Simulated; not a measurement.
`C=C[Si](N)(F)Cl` + CH₄ → `C=C[Si](C)(F)Cl` + NH₃  (formal exchange of groups at the Si–N bond)

Isolated molecules relaxed with PBE0-D4/def2-TZVP; ΔE leaves out vibrations. CCSD(T)/CBS adds triple-zeta CCSD(T) − MP2 to the extrapolated MP2 energy (def2 sets, frozen cores). This one scheme is used for every species. Functionals use def2-TZVPP. Each species was taken in one conformer, which may not be the lowest.

`C=C[Si](N)(F)Cl`:

Z-matrix (Å, degrees):
```
Si
C 1 1.839
F 1 1.592 2 112.4
N 1 1.694 2 111.6 3 118.6
Cl 1 2.058 2 107.3 3 -114.9
C 2 1.331 1 122.0 3 -101.6
H 2 1.088 1 119.0 3 79.2
H 4 1.008 1 119.1 2 -154.4
H 4 1.007 1 120.4 2 61.5
H 6 1.086 2 121.4 1 0.8
H 6 1.086 2 122.0 1 -179.5
```

CH₄:

Z-matrix (Å, degrees):
```
C
H 1 1.090
H 1 1.090 2 109.5
H 1 1.090 2 109.5 3 -120.0
H 1 1.090 2 109.5 3 120.0
```

`C=C[Si](C)(F)Cl`:

```xyz
12

C    -1.208    0.468   -1.452
C    -0.099   -0.264   -1.395
Si    0.828   -0.547    0.173
C     0.082    0.251    1.661
F     0.936   -2.120    0.427
Cl    2.757    0.111   -0.074
H    -1.633    0.939   -0.570
H    -1.745    0.633   -2.382
H     0.282   -0.707   -2.313
H    -0.929   -0.125    1.837
H     0.688    0.026    2.542
H     0.040    1.336    1.546
```

NH₃:

Cartesian coordinates in Å:
```
N 0.038 -0.060 -0.273
H 0.242 -0.855 0.320
H 0.636 0.698 0.031
H -0.916 0.218 -0.078
```

```tsv
species	PBE energy (Eh)
`C=C[Si](N)(F)Cl`	-983.17160
CH₄	-40.46430
`C=C[Si](C)(F)Cl`	-967.10246
NH₃	-56.51059
```

Q: Work out ΔE.

A: ΔE = (-967.10246) + (-56.51059) − (-983.17160) − (-40.46430) = 0.02285 Eh = +14.3 kcal/mol. CCSD(T)/CBS gives +15.2 kcal/mol.

Largest T1 diagnostic among the species: 0.011.

In def2-TZVPP, CCSD(T) changes the Hartree–Fock value by −2.6 kcal/mol (the triples alone add −0.3 kcal/mol) and MP2 changes it by −2.3 kcal/mol.

Wall times of runs on species here (4 to 12 atoms): PBE0-D4/def2-TZVPP single point (4 runs), 0.25 to 3.9 s each on 2 to 4 threads, plus one NVIDIA H100 GPU for one of the runs; PBE0-D4/def2-TZVP relaxation (4 runs), 0.85 to 47 s each on 2 to 4 threads, plus one NVIDIA H100 GPU for one of the runs. They ran on AMD EPYC 7R13 or Arm Neoverse V2 (where recorded). Some hosts and some GPUs were shared, and the program was a development build.
